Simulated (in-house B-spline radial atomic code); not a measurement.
Ionisation energies with and without relativity, with size and susceptibility from the Dirac run. Dirac energy differences include first-order Breit, QED and recoil terms. NIST's values go from ground level to ground level; the uncertainty of those that are theory runs from under 0.1 % in few-electron ions to several per cent in heavy many-electron ones. Computed with a radial B-spline atomic code at the basis-set limit: non-relativistic Hartree-Fock and Dirac-Hartree-Fock, averages of the configuration (point nuclei without relativity, finite nuclei with it).

For ions that NIST doesn't list, the configuration is carried over from the isoelectronic series.

```
 ion           configuration     configuration after  ionisation non-relativistic (eV)  ionisation Dirac Breit and QED (eV)  tabulated value (eV)  radius at density 0.001 (bohr)  diamagnetic susceptibility (10⁻⁶ cm³/mol)
 C5+                     1s1                    bare                             489.8                                490.0              489.9932                           0.928                                  -0.065925
 V5+            [Ne] 3s2 3p6            [Ne] 3s2 3p5                             127.2                                127.3               128.125                            2.34                                    -7.0382
Se5+           [Ar] 3d10 4s1               [Ar] 3d10                              79.6                                 80.7                 81.83                           2.684                                    -8.6103
Nb5+       [Ar] 3d10 4s2 4p6       [Ar] 3d10 4s2 4p5                                 ?                                    ?                     ?                               ?                                          ?
In5+                [Kr] 4d8                [Kr] 4d7                                 ?                                    ?                     ?                               ?                                          ?
Xe5+       [Kr] 4d10 5s2 5p1           [Kr] 4d10 5s2                              63.9                                 64.4                66.703                           3.227                                    -20.699
Au5+           [Xe] 4f14 5d6           [Xe] 4f14 5d5                              78.6                                 76.8                    74                            2.94                                     -24.07
Po5+      [Xe] 4f14 5d10 6s1          [Xe] 4f14 5d10                              62.0                                 69.1                  69.1                           3.059                                    -26.031
Ra5+  [Xe] 4f14 5d10 6s2 6p3  [Xe] 4f14 5d10 6s2 6p2                                 ?                                    ?                     ?                               ?                                          ?
 U5+                [Rn] 5f1  [Xe] 4f14 5d10 6s2 6p6                              69.4                                 60.7                    62                           3.309                                    -34.639
Cm5+                [Rn] 5f5                [Rn] 5f4                              78.8                                 68.7                  69.1                           3.168                                    -33.912
Rf5+               [Rn] 5f13               [Rn] 5f12                              96.1                                 82.4                    77                           2.936                                    -31.554
Fl5+       [Rn] 5f14 6d7 7s2       [Rn] 5f14 6d6 7s2                              86.5                                 80.1                     -                           3.325                                    -38.881
Ts5+      [Rn] 5f14 6d10 7s2      [Rn] 5f14 6d10 7s1                              57.8                                 75.7                     -                            3.19                                    -38.816
```

Question: Fill in the row of Nb5+.

Answer: ionisation non-relativistic (eV): 101.2; ionisation Dirac Breit and QED (eV): 101.7; tabulated value (eV): 102.069; radius at density 0.001 (bohr): 2.725; diamagnetic susceptibility (10⁻⁶ cm³/mol): -13.834.

Question: Fill in the row of In5+.

Answer: ionisation non-relativistic (eV): 92.6; ionisation Dirac Breit and QED (eV): 91.6; tabulated value (eV): 90; radius at density 0.001 (bohr): 2.653; diamagnetic susceptibility (10⁻⁶ cm³/mol): -16.114.

Question: Fill in the row of Ra5+.

Answer: ionisation non-relativistic (eV): 64.6; ionisation Dirac Breit and QED (eV): 66.5; tabulated value (eV): 64; radius at density 0.001 (bohr): 3.41; diamagnetic susceptibility (10⁻⁶ cm³/mol): -32.067.

Run times: 54 timed runs behind this took 0.02 to 2.6 s of wall time each (median 0.16 s), on one thread (processor not recorded).
